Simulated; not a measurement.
All-electron atom: Db2+ in [Rn] 5f14 6d2 7s1.

Method: scalar-relativistic Kohn-Sham, PBEsol, spin-polarised, spherical densities, finite nucleus; open shells are filled with parallel spins first (spin-orbit coupling, left out, can overturn this in heavy ions); Fermi nuclear charge, rms radius 5.96 fm (estimated from 0.836 A^(1/3) + 0.57 fm); computed with a radial shooting solver on a logarithmic mesh with Libxc functionals.

Energy parts (eV):
| part | energy |
|---|---|
| total | -1073176.45 |
| kinetic | 1350520.84 |
| electron-nucleus | -2796209.47 |
| Hartree | 388677.65 |
| exchange-correlation | -16165.47 |

Orbitals (lengths in bohr, moments of r in powers of bohr; <r^-3> diverges for s and p1/2; r(max) is where P^2 peaks; r(90%) holds 90 % of the orbital's charge):
\begin{tabular}{lrrrrr}
orbital & occ. & eigenvalue (eV) & r(max) & <r^-3> & r(90%) \\ \hline
1s up & 1 & -161596.2 & 0.006216 & - & 0.0208 \\
1s down & 1 & -161596.2 & 0.006216 & - & 0.0208 \\
2s up & 1 & -31907.09 & 0.03881 & - & 0.0730 \\
2s down & 1 & -31907.04 & 0.03881 & - & 0.0730 \\
2p up & 3 & -25017.20 & 0.03477 & 85330 & 0.0743 \\
2p down & 3 & -25017.16 & 0.03477 & 85330 & 0.0743 \\
3s up & 1 & -8399.222 & 0.1112 & - & 0.177 \\
3s down & 1 & -8399.207 & 0.1112 & - & 0.177 \\
3p up & 3 & -6540.678 & 0.1176 & 21830 & 0.192 \\
3p down & 3 & -6540.663 & 0.1176 & 21830 & 0.192 \\
3d up & 5 & -5250.762 & 0.09689 & 2102 & 0.181 \\
3d down & 5 & -5250.732 & 0.09689 & 2102 & 0.181 \\
4s up & 1 & -2315.297 & 0.2464 & - & 0.368 \\
4s down & 1 & -2315.258 & 0.2464 & - & 0.368 \\
4p up & 3 & -1711.887 & 0.2704 & 6145 & 0.409 \\
4p down & 3 & -1711.848 & 0.2704 & 6145 & 0.409 \\
4d up & 5 & -1220.385 & 0.2728 & 552.5 & 0.431 \\
4d down & 5 & -1220.340 & 0.2728 & 552.5 & 0.431 \\
4f up & 7 & -739.6113 & 0.2315 & 128.8 & 0.428 \\
4f down & 7 & -739.5705 & 0.2315 & 128.8 & 0.428 \\
5s up & 1 & -568.2669 & 0.4961 & - & 0.725 \\
5s down & 1 & -568.1839 & 0.4961 & - & 0.725 \\
5p up & 3 & -371.4243 & 0.5604 & 1660 & 0.836 \\
5p down & 3 & -371.3514 & 0.5604 & 1659 & 0.836 \\
5d up & 5 & -198.6799 & 0.6209 & 127.5 & 0.977 \\
5d down & 5 & -198.5989 & 0.6209 & 127.5 & 0.977 \\
6s up & 1 & -101.6067 & 1.022 & - & 1.58 \\
6s down & 1 & -101.1075 & 1.021 & - & 1.57 \\
6p up & 3 & -54.7861 & 1.250 & 265.9 & 2.03 \\
6p down & 3 & -53.6863 & 1.244 & 273.4 & 2.01 \\
5f up & 7 & -41.1082 & 0.7222 & 17.99 & 1.40 \\
5f down & 7 & -40.8205 & 0.7217 & 18.15 & 1.39 \\
7s up & 1 & -21.5578 & 2.458 & - & 3.87 \\
6d up & 2 & -19.5283 & 1.767 & 9.627 & 3.24 \\
7s down & 0 & -19.2100 & 2.463 & - & 3.91 \\
6d down & 0 & -17.4529 & 1.729 & 10.22 & 3.22 \\
7p up & 0 & -13.2232 & 3.239 & 36.37 & 5.17 \\
\end{tabular}

The highest occupied level is 6d up at -19.528 eV. The electron density at the nucleus is 2.133e+07 e/bohr^3 (large components only). The spin density at the nucleus is 796.2 e/bohr^3 (1s 2.4, 2s -1.5, 3s 1.1, 4s 0.9, 5s 1.2, 6s -57.5, 7s 849.7). Spin moment in Bohr magnetons: 3. The density falls to 0.001 e/bohr^3 at r = 4.07 bohr.

The calculation behind this took 0.35 s on one thread (processor not recorded).
